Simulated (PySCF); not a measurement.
PySCF input for Ga(H)(OH)2(NH3) (GaH₆NO₂), SMILES N.[OH][GaH][OH] (of its parts, which are bonded in the computed structure), neutral, multiplicity 1, PBE/def2-TZVP. Geometry optimised at TPSSh-D3(BJ)/def2-SVP. The structure was generated by enumeration; whether it is a known compound was not checked. One conformer was computed; it need not be the lowest.

```python
import numpy as np
from pyscf import gto, scf, dft, lo
from pyscf.data import radii
from pyscf.prop.polarizability import rks as pol

mol = gto.M(
    atom='''
    Ga   -0.30422119   -0.13422236    0.27467045
    H    -1.46212590   -1.12244300    0.64950261
    O     1.39184740   -0.31495717    0.94294225
    H     1.43091977   -0.58850983    1.86972679
    O    -0.73137753    1.58731686   -0.15645688
    H    -0.07970648    2.20747652    0.20219552
    N     0.37927480   -0.63880139   -1.65964307
    H    -0.03974805   -1.43205098   -2.14891331
    H     1.38083690   -0.81558133   -1.53359426
    H     0.26199790    0.20473382   -2.22808265
    ''',
    basis='def2-TZVP',
    charge=0,
    spin=0,
    max_memory=1600,
    verbose=4,
)
mf = dft.RKS(mol, xc='pbe').density_fit(auxbasis='def2-universal-jkfit')
mf.grids.level = 3
mf.conv_tol = 1e-10
mf.max_cycle = 100
mf.kernel()
mf.analyze()

dm = mf.make_rdm1()
dma, dmb = (dm[0], dm[1]) if dm.ndim == 3 else (dm / 2, dm / 2)
S, Zs, sl = mol.intor('int1e_ovlp'), mol.atom_charges(), mol.aoslice_by_atom()[:, 2:]
def atom_sum(d, blocks=sl):
    return np.array([d[p0:p1].sum() for p0, p1 in blocks])
pop = {'Mulliken': (atom_sum(np.diag(dma @ S)), atom_sum(np.diag(dmb @ S)))}
for name, c in (('lowdin', lo.orth_ao(mol, 'lowdin', pre_orth_ao=None)), ('meta_lowdin', lo.orth_ao(mol, 'meta_lowdin'))):
    c = S @ c
    pop[name] = (atom_sum(np.diag(c.T @ dma @ c)), atom_sum(np.diag(c.T @ dmb @ c)))
orbo = mf.mo_coeff[:, mf.mo_occ > 0]
c = S @ lo.vec_lowdin(lo.iao.iao(mol, orbo), S)
ref = lo.iao.reference_mol(mol).aoslice_by_atom()[:, 2:]
pop['IAO'] = (atom_sum(np.diag(c.T @ dma @ c), ref), atom_sum(np.diag(c.T @ dmb @ c), ref))
for name, (a, b) in pop.items():
    print(name, 'charges', (Zs - a - b).round(4), 'spin', (a - b).round(4))
PS, RS = (dma + dmb) @ S, (dma - dmb) @ S
mayer = np.array([[(PS[a:b, c:d] * PS[c:d, a:b].T + RS[a:b, c:d] * RS[c:d, a:b].T).sum() for c, d in sl] for a, b in sl])
c = S @ lo.orth_ao(mol, 'lowdin', pre_orth_ao=None)
wa, wb = c.T @ dma @ c, c.T @ dmb @ c
wiberg = np.array([[2 * (wa[a:b, e:f]**2 + wb[a:b, e:f]**2).sum() for e, f in sl] for a, b in sl])
for i in range(mol.natm):
    for j in range(i):
        if max(mayer[i, j], wiberg[i, j]) > 0.1:
            print(f'bond order {mol.atom_symbol(j)}{j + 1}-{mol.atom_symbol(i)}{i + 1}: Mayer {mayer[i, j]:.3f}, Wiberg (Lowdin) {wiberg[i, j]:.3f}')
# multipoles about the centre of nuclear charge
Zn = np.array([gto.charge(mol.atom_pure_symbol(i)) for i in range(mol.natm)])
O = Zn @ mol.atom_coords() / Zn.sum()
R = mol.atom_coords() - O
with mol.with_common_orig(O):
    r, rr = mol.intor('int1e_r'), mol.intor('int1e_rr').reshape(3, 3, mol.nao, mol.nao)
dip = (Zs @ R - np.einsum('xij,ij->x', r, dma + dmb)) * 2.541746473
q2 = np.einsum('a,ax,ay->xy', Zs, R, R) - np.einsum('xyij,ij->xy', rr, dma + dmb)
quad = (1.5 * q2 - 0.5 * np.trace(q2) * np.eye(3)) * 1.3450342
print('dipole / D', dip.round(4), 'traceless quadrupole (Buckingham) / D A', quad.round(4))
# charges fitted to the electrostatic potential on shells of 1.4 to 2.0 van der Waals radii
rv = radii.VDW[Zn]
leb = dft.LebedevGrid.MakeAngularGrid(50)[:, :3]
pts = np.vstack([p for s in (1.4, 1.6, 1.8, 2.0) for i in range(mol.natm) for p in [mol.atom_coord(i) + s * rv[i] * leb]
                 for p in [p[(np.linalg.norm(p[:, None] - mol.atom_coords(), axis=2) >= s * rv - 1e-6).all(1)]]])
A = 1 / np.linalg.norm(pts[:, None] - mol.atom_coords(), axis=2)
V = A @ Zs - np.hstack([np.einsum('gij,ij->g', mol.intor('int1e_grids', grids=p), dma + dmb) for p in np.array_split(pts, 40)])
n = mol.natm
esp = np.linalg.solve(np.block([[A.T @ A, np.ones((n, 1))], [np.ones((1, n)), np.zeros((1, 1))]]), np.r_[A.T @ V, mol.charge])[:n]
print('ESP charges', esp.round(4))
p = pol.Polarizability(mf)
p.max_cycle_cphf = 60
try:
    alpha = p.polarizability()
except RuntimeError as err:
    print('polarisability failed:', err)
```

Program output:

```
[...]
MO #81  energy= 1.22161256159648   occ= 0
MO #82  energy= 1.28602835611194   occ= 0
MO #83  energy= 1.31135094675146   occ= 0
MO #84  energy= 1.34508604176654   occ= 0
MO #85  energy= 1.37710363071596   occ= 0
MO #86  energy= 1.45978769280041   occ= 0
MO #87  energy= 1.52628575122524   occ= 0
MO #88  energy= 1.57221805449942   occ= 0
MO #89  energy= 1.63838106323582   occ= 0
MO #90  energy= 1.63998498923042   occ= 0
MO #91  energy= 1.6769897018089    occ= 0
MO #92  energy= 1.68083502154972   occ= 0
MO #93  energy= 1.76323573094398   occ= 0
MO #94  energy= 1.76747478549928   occ= 0
MO #95  energy= 1.77862331154239   occ= 0
MO #96  energy= 1.8122690972397    occ= 0
MO #97  energy= 1.87321978925103   occ= 0
MO #98  energy= 1.92352503377702   occ= 0
MO #99  energy= 1.95838233464707   occ= 0
MO #100 energy= 1.97743516586049   occ= 0
MO #101 energy= 2.0178743039961    occ= 0
MO #102 energy= 2.02027041932246   occ= 0
MO #103 energy= 2.08959987870347   occ= 0
MO #104 energy= 2.10711499519065   occ= 0
MO #105 energy= 2.1311907071296    occ= 0
MO #106 energy= 2.16029956056029   occ= 0
MO #107 energy= 2.1991161573519    occ= 0
MO #108 energy= 2.24391404797234   occ= 0
MO #109 energy= 2.2664688503115    occ= 0
MO #110 energy= 2.29787752813945   occ= 0
MO #111 energy= 2.31655106950005   occ= 0
MO #112 energy= 2.32138629237257   occ= 0
MO #113 energy= 2.34866504405395   occ= 0
MO #114 energy= 2.35833390251248   occ= 0
MO #115 energy= 2.37166199272818   occ= 0
MO #116 energy= 2.40794846610907   occ= 0
MO #117 energy= 2.42424925964923   occ= 0
MO #118 energy= 2.47088302169038   occ= 0
MO #119 energy= 2.49008516623259   occ= 0
MO #120 energy= 2.58344223136489   occ= 0
MO #121 energy= 2.63667814379123   occ= 0
MO #122 energy= 2.65982530129806   occ= 0
MO #123 energy= 2.67228842548508   occ= 0
MO #124 energy= 2.72329251691681   occ= 0
MO #125 energy= 2.7460967756933    occ= 0
MO #126 energy= 2.81294826667616   occ= 0
MO #127 energy= 2.83325402670489   occ= 0
MO #128 energy= 2.95198611314997   occ= 0
MO #129 energy= 3.07772882160923   occ= 0
MO #130 energy= 3.14588793561207   occ= 0
MO #131 energy= 3.196302071065     occ= 0
MO #132 energy= 3.21291767562634   occ= 0
MO #133 energy= 3.64015560123355   occ= 0
MO #134 energy= 3.7048629502194    occ= 0
MO #135 energy= 3.71981502330794   occ= 0
MO #136 energy= 3.81545380120566   occ= 0
MO #137 energy= 4.08270747049674   occ= 0
MO #138 energy= 4.10240277973928   occ= 0
MO #139 energy= 4.21871302266939   occ= 0
MO #140 energy= 4.23959688626671   occ= 0
MO #141 energy= 4.26368049570839   occ= 0
MO #142 energy= 4.53399500954561   occ= 0
MO #143 energy= 4.63845689813544   occ= 0
MO #144 energy= 4.70675822372813   occ= 0
MO #145 energy= 4.74602014987182   occ= 0
MO #146 energy= 4.91256986575464   occ= 0
MO #147 energy= 5.04370208317445   occ= 0
MO #148 energy= 5.05476955219836   occ= 0
MO #149 energy= 5.06878752181735   occ= 0
MO #150 energy= 5.08785344523375   occ= 0
MO #151 energy= 5.10888366445926   occ= 0
MO #152 energy= 5.14143833901832   occ= 0
MO #153 energy= 5.14934991674416   occ= 0
MO #154 energy= 5.17960786945534   occ= 0
MO #155 energy= 5.19334868847748   occ= 0
MO #156 energy= 5.20885200051633   occ= 0
MO #157 energy= 5.30776606924412   occ= 0
MO #158 energy= 5.33106455822093   occ= 0
MO #159 energy= 5.37150377971732   occ= 0
MO #160 energy= 5.39313666675578   occ= 0
MO #161 energy= 5.45736898862596   occ= 0
MO #162 energy= 5.59278875933082   occ= 0
MO #163 energy= 6.08467930807058   occ= 0
MO #164 energy= 6.08738865062627   occ= 0
MO #165 energy= 6.25696352694728   occ= 0
MO #166 energy= 6.29663845055144   occ= 0
MO #167 energy= 6.41257660625599   occ= 0
MO #168 energy= 6.4514381189391    occ= 0
MO #169 energy= 6.46139532635529   occ= 0
MO #170 energy= 6.49408817288845   occ= 0
MO #171 energy= 6.70055322171712   occ= 0
MO #172 energy= 6.76667588439958   occ= 0
MO #173 energy= 6.89814991507931   occ= 0
MO #174 energy= 6.92762590038617   occ= 0
MO #175 energy= 31.3153651505513   occ= 0
MO #176 energy= 43.108832570347    occ= 0
MO #177 energy= 43.1179713151712   occ= 0
 ** Mulliken pop on meta-lowdin orthogonal AOs  **
 ** Mulliken pop  **
pop of  0 Ga 1s           1.99997
pop of  0 Ga 2s           1.99960
pop of  0 Ga 3s           1.99684
pop of  0 Ga 4s           0.91637
pop of  0 Ga 5s           0.00600
pop of  0 Ga 6s           0.00081
pop of  0 Ga 2px          1.99995
pop of  0 Ga 2py          1.99995
pop of  0 Ga 2pz          1.99995
pop of  0 Ga 3px          1.99983
pop of  0 Ga 3py          1.99984
pop of  0 Ga 3pz          1.99981
pop of  0 Ga 4px          0.50687
pop of  0 Ga 4py          0.49001
pop of  0 Ga 4pz          0.38899
pop of  0 Ga 5px          0.01181
pop of  0 Ga 5py          0.00890
pop of  0 Ga 5pz          0.00451
pop of  0 Ga 6px          0.00016
pop of  0 Ga 6py          0.00017
pop of  0 Ga 6pz          0.00014
pop of  0 Ga 3dxy         1.99789
pop of  0 Ga 3dyz         1.99823
pop of  0 Ga 3dz^2        1.99746
pop of  0 Ga 3dxz         1.99755
pop of  0 Ga 3dx2-y2      1.99699
pop of  0 Ga 4dxy         0.00529
pop of  0 Ga 4dyz         0.00443
pop of  0 Ga 4dz^2        0.00339
pop of  0 Ga 4dxz         0.00214
pop of  0 Ga 4dx2-y2      0.00252
pop of  0 Ga 5dxy         0.00304
pop of  0 Ga 5dyz         0.00353
pop of  0 Ga 5dz^2        0.00211
pop of  0 Ga 5dxz         0.00136
pop of  0 Ga 5dx2-y2      0.00111
pop of  0 Ga 6dxy         0.00079
pop of  0 Ga 6dyz         0.00063
pop of  0 Ga 6dz^2        0.00052
pop of  0 Ga 6dxz         0.00051
pop of  0 Ga 6dx2-y2      0.00044
pop of  0 Ga 4f-3         0.00098
pop of  0 Ga 4f-2         0.00034
pop of  0 Ga 4f-1         0.00023
pop of  0 Ga 4f+0         0.00038
pop of  0 Ga 4f+1         0.00059
pop of  0 Ga 4f+2         0.00059
pop of  0 Ga 4f+3         0.00086
pop of  1 H 1s            1.09812
pop of  1 H 2s            0.00259
pop of  1 H 3s            0.00107
pop of  1 H 2px           0.00111
pop of  1 H 2py           0.00082
pop of  1 H 2pz           0.00026
pop of  2 O 1s            1.99993
pop of  2 O 2s            1.67437
pop of  2 O 3s            0.00386
pop of  2 O 4s            0.00071
pop of  2 O 5s            0.00007
pop of  2 O 2px           1.71760
pop of  2 O 2py           1.85388
pop of  2 O 2pz           1.47469
pop of  2 O 3px           0.00643
pop of  2 O 3py           0.00732
pop of  2 O 3pz           0.00309
pop of  2 O 4px           0.00030
pop of  2 O 4py           0.00008
pop of  2 O 4pz           0.00016
pop of  2 O 3dxy          0.00082
pop of  2 O 3dyz          0.00139
pop of  2 O 3dz^2         0.00287
pop of  2 O 3dxz          0.00112
pop of  2 O 3dx2-y2       0.00153
pop of  2 O 4dxy          0.00008
pop of  2 O 4dyz          0.00009
pop of  2 O 4dz^2         0.00010
pop of  2 O 4dxz          0.00012
pop of  2 O 4dx2-y2       0.00023
pop of  2 O 4f-3          0.00002
pop of  2 O 4f-2          0.00003
pop of  2 O 4f-1          0.00024
pop of  2 O 4f+0          0.00032
pop of  2 O 4f+1          0.00005
pop of  2 O 4f+2          0.00007
pop of  2 O 4f+3          0.00004
pop of  3 H 1s            0.65803
pop of  3 H 2s            0.00619
pop of  3 H 3s            0.00544
pop of  3 H 2px           0.00155
pop of  3 H 2py           0.00202
pop of  3 H 2pz           0.00077
pop of  4 O 1s            1.99993
pop of  4 O 2s            1.67697
pop of  4 O 3s            0.00352
pop of  4 O 4s            0.00071
pop of  4 O 5s            0.00008
pop of  4 O 2px           1.70362
pop of  4 O 2py           1.51996
pop of  4 O 2pz           1.81249
pop of  4 O 3px           0.00460
pop of  4 O 3py           0.00471
pop of  4 O 3pz           0.00651
pop of  4 O 4px           0.00028
pop of  4 O 4py           0.00024
pop of  4 O 4pz           0.00015
pop of  4 O 3dxy          0.00208
pop of  4 O 3dyz          0.00085
pop of  4 O 3dz^2         0.00139
pop of  4 O 3dxz          0.00254
pop of  4 O 3dx2-y2       0.00133
pop of  4 O 4dxy          0.00008
pop of  4 O 4dyz          0.00006
pop of  4 O 4dz^2         0.00014
pop of  4 O 4dxz          0.00022
pop of  4 O 4dx2-y2       0.00015
pop of  4 O 4f-3          0.00016
pop of  4 O 4f-2          0.00015
pop of  4 O 4f-1          0.00006
pop of  4 O 4f+0          0.00015
pop of  4 O 4f+1          0.00005
pop of  4 O 4f+2          0.00003
pop of  4 O 4f+3          0.00013
pop of  5 H 1s            0.66187
pop of  5 H 2s            0.00660
pop of  5 H 3s            0.00530
pop of  5 H 2px           0.00154
pop of  5 H 2py           0.00092
pop of  5 H 2pz           0.00192
pop of  6 N 1s            1.99989
pop of  6 N 2s            1.33948
pop of  6 N 3s            0.00199
pop of  6 N 4s            0.00205
pop of  6 N 5s            0.00018
pop of  6 N 2px           1.33260
pop of  6 N 2py           1.26908
pop of  6 N 2pz           1.51235
pop of  6 N 3px           0.00214
pop of  6 N 3py           0.00111
pop of  6 N 3pz           0.00487
pop of  6 N 4px           0.00051
pop of  6 N 4py           0.00059
pop of  6 N 4pz           0.00053
pop of  6 N 3dxy          0.00039
pop of  6 N 3dyz          0.00224
pop of  6 N 3dz^2         0.00103
pop of  6 N 3dxz          0.00087
pop of  6 N 3dx2-y2       0.00152
pop of  6 N 4dxy          0.00005
pop of  6 N 4dyz          0.00007
pop of  6 N 4dz^2         0.00008
pop of  6 N 4dxz          0.00009
pop of  6 N 4dx2-y2       0.00003
pop of  6 N 4f-3          0.00014
pop of  6 N 4f-2          0.00013
pop of  6 N 4f-1          0.00005
pop of  6 N 4f+0          0.00023
pop of  6 N 4f+1          0.00021
pop of  6 N 4f+2          0.00045
pop of  6 N 4f+3          0.00043
pop of  7 H 1s            0.73569
pop of  7 H 2s            0.00518
pop of  7 H 3s            0.00432
pop of  7 H 2px           0.00053
pop of  7 H 2py           0.00045
pop of  7 H 2pz           0.00076
pop of  8 H 1s            0.72237
pop of  8 H 2s            0.00600
pop of  8 H 3s            0.00450
pop of  8 H 2px           0.00069
pop of  8 H 2py           0.00013
pop of  8 H 2pz           0.00094
pop of  9 H 1s            0.72497
pop of  9 H 2s            0.00643
pop of  9 H 3s            0.00451
pop of  9 H 2px           0.00033
pop of  9 H 2py           0.00073
pop of  9 H 2pz           0.00066
 [note: PySCF takes these on meta-Lowdin orbitals]
 ** Mulliken atomic charges  **
charge of    0Ga =      0.64560
charge of    1H =     -0.10399
charge of    2O =     -0.75159
charge of    3H =      0.32600
charge of    4O =     -0.74332
charge of    5H =      0.32186
charge of    6N =     -0.47537
charge of    7H =      0.25306
charge of    8H =      0.26538
charge of    9H =      0.26237
Dipole moment(X, Y, Z, Debye):  1.54389, -1.90176, -2.69698
Mulliken charges [ 0.3715 -0.104  -0.5844  0.2937 -0.5715  0.2943 -0.5214  0.266   0.2814
  0.2743] spin [0. 0. 0. 0. 0. 0. 0. 0. 0. 0.]
lowdin charges [-0.1408 -0.1003 -0.2518  0.1552 -0.2447  0.1572 -0.0998  0.1679  0.1806
  0.1765] spin [0. 0. 0. 0. 0. 0. 0. 0. 0. 0.]
meta_lowdin charges [ 0.6456 -0.104  -0.7516  0.326  -0.7433  0.3219 -0.4754  0.2531  0.2654
  0.2624] spin [0. 0. 0. 0. 0. 0. 0. 0. 0. 0.]
IAO charges [ 0.7942 -0.1713 -0.7926  0.3433 -0.7865  0.3388 -0.6098  0.2876  0.2994
  0.2969] spin [0. 0. 0. 0. 0. 0. 0. 0. 0. 0.]
bond order Ga1-H2: Mayer 0.911, Wiberg (Lowdin) 0.922
bond order Ga1-O3: Mayer 1.027, Wiberg (Lowdin) 1.452
bond order O3-H4: Mayer 0.905, Wiberg (Lowdin) 1.061
bond order Ga1-O5: Mayer 1.090, Wiberg (Lowdin) 1.458
bond order O5-H6: Mayer 0.901, Wiberg (Lowdin) 1.053
bond order Ga1-N7: Mayer 0.445, Wiberg (Lowdin) 0.744
bond order N7-H8: Mayer 0.919, Wiberg (Lowdin) 0.964
bond order N7-H9: Mayer 0.903, Wiberg (Lowdin) 0.941
bond order N7-H10: Mayer 0.904, Wiberg (Lowdin) 0.945
dipole / D [ 1.5439 -1.9018 -2.697 ] traceless quadrupole (Buckingham) / D A [[-10.8035   2.8805  -1.9436]
 [  2.8805  -2.3942   5.7093]
 [ -1.9436   5.7093  13.1977]]
ESP charges [ 0.7078 -0.2199 -0.7778  0.3649 -0.7531  0.3711 -0.4987  0.254   0.2733
  0.2783]
Isotropic polarizability 48.3059972267
Polarizability anisotropy 1.60543922027
 [note: both in bohr^3; PySCF takes this anisotropy from the diagonal elements only, so it depends on the axes; with the off-diagonal elements the rotation-invariant value is larger]
```

Self-consistency was reached.
